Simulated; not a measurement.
Results of a calculation; reference values are marked as such.
All-electron atom: Bk3+ in [Rn] 5f7 7s1 (not the ground configuration).

Code: a radial shooting solver on a logarithmic mesh with Libxc functionals. Model: scalar-relativistic Kohn-Sham, PBE, spin-polarised, spherical densities, point nucleus; open shells are filled with parallel spins first (spin-orbit coupling, left out, can overturn this in heavy ions).

Energy parts (eV):
| part | energy |
|---|---|
| total | -872826.44 |
| kinetic | 1054348.65 |
| electron-nucleus | -2231889.21 |
| Hartree | 318840.84 |
| exchange-correlation | -14126.72 |

Orbitals (lengths in bohr, moments of r in powers of bohr; <r^-3> diverges for s and p1/2; r(max) is where P^2 peaks; r(90%) holds 90 % of the orbital's charge):
| orbital | occ. | eigenvalue (eV) | <r^4> | r(max) | <r^-3> | r(90%) |
|---|---|---|---|---|---|---|
| 1s up | 1 | -132408.4 | 1.460e-07 | 0.007334 | - | 0.0234 |
| 1s down | 1 | -132408.4 | 1.460e-07 | 0.007334 | - | 0.0234 |
| 2s up | 1 | -25300.13 | 0.00001947 | 0.04435 | - | 0.0827 |
| 2s down | 1 | -25300.10 | 0.00001947 | 0.04435 | - | 0.0827 |
| 2p up | 3 | -20575.70 | 0.00001887 | 0.03857 | 59770 | 0.0819 |
| 2p down | 3 | -20575.66 | 0.00001887 | 0.03857 | 59770 | 0.0819 |
| 3s up | 1 | -6522.674 | 0.0006857 | 0.1260 | - | 0.200 |
| 3s down | 1 | -6521.728 | 0.0006855 | 0.1260 | - | 0.200 |
| 3p up | 3 | -5228.971 | 0.0008571 | 0.1303 | 14810 | 0.212 |
| 3p down | 3 | -5227.969 | 0.0008569 | 0.1303 | 14810 | 0.212 |
| 3d up | 5 | -4205.244 | 0.0006668 | 0.1068 | 1561 | 0.200 |
| 3d down | 5 | -4204.456 | 0.0006666 | 0.1068 | 1561 | 0.200 |
| 4s up | 1 | -1739.632 | 0.01348 | 0.2799 | - | 0.419 |
| 4s down | 1 | -1739.022 | 0.01348 | 0.2800 | - | 0.419 |
| 4p up | 3 | -1318.385 | 0.01932 | 0.3021 | 4006 | 0.460 |
| 4p down | 3 | -1317.881 | 0.01931 | 0.3021 | 4004 | 0.460 |
| 4d up | 5 | -928.8656 | 0.02390 | 0.3047 | 389.0 | 0.487 |
| 4d down | 5 | -928.3020 | 0.02386 | 0.3047 | 388.9 | 0.487 |
| 4f up | 7 | -527.6922 | 0.02530 | 0.2618 | 88.90 | 0.495 |
| 4f down | 7 | -526.7857 | 0.02519 | 0.2620 | 88.88 | 0.494 |
| 5s up | 1 | -424.1419 | 0.2273 | 0.5741 | - | 0.847 |
| 5s down | 1 | -421.1985 | 0.2247 | 0.5731 | - | 0.844 |
| 5p up | 3 | -290.9673 | 0.3810 | 0.6412 | 1003 | 0.965 |
| 5p down | 3 | -287.1517 | 0.3764 | 0.6396 | 1014 | 0.962 |
| 5d up | 5 | -159.8824 | 0.7349 | 0.7175 | 81.49 | 1.14 |
| 5d down | 5 | -155.3550 | 0.7304 | 0.7147 | 82.51 | 1.14 |
| 6s up | 1 | -89.7205 | 4.901 | 1.195 | - | 1.83 |
| 6s down | 1 | -85.5965 | 5.121 | 1.201 | - | 1.85 |
| 6p up | 3 | -56.3741 | 11.34 | 1.426 | 176.2 | 2.26 |
| 6p down | 3 | -53.2657 | 12.08 | 1.441 | 166.8 | 2.30 |
| 5f up | 7 | -39.8910 | 4.070 | 0.8823 | 10.12 | 1.74 |
| 5f down | 0 | -35.3494 | 4.644 | 0.8801 | 9.926 | 1.79 |
| 7s up | 1 | -26.2065 | 126.4 | 2.709 | - | 4.13 |
| 7s down | 0 | -24.5253 | 130.2 | 2.751 | - | 4.15 |

The highest occupied level is 7s up at -26.207 eV. The configuration is held as typed, so some empty levels lie below it. Spin moment in Bohr magnetons: 8. The density falls to 0.001 e/bohr^3 at r = 4.00 bohr. Summed over all electrons, <r^2> = 55.69 bohr^2, which gives a Langevin (diamagnetic) susceptibility term of -44.1 x 10^-6 cm^3/mol.

Cost: the calculation behind this took 0.52 s (wall time) on one thread (processor not recorded).
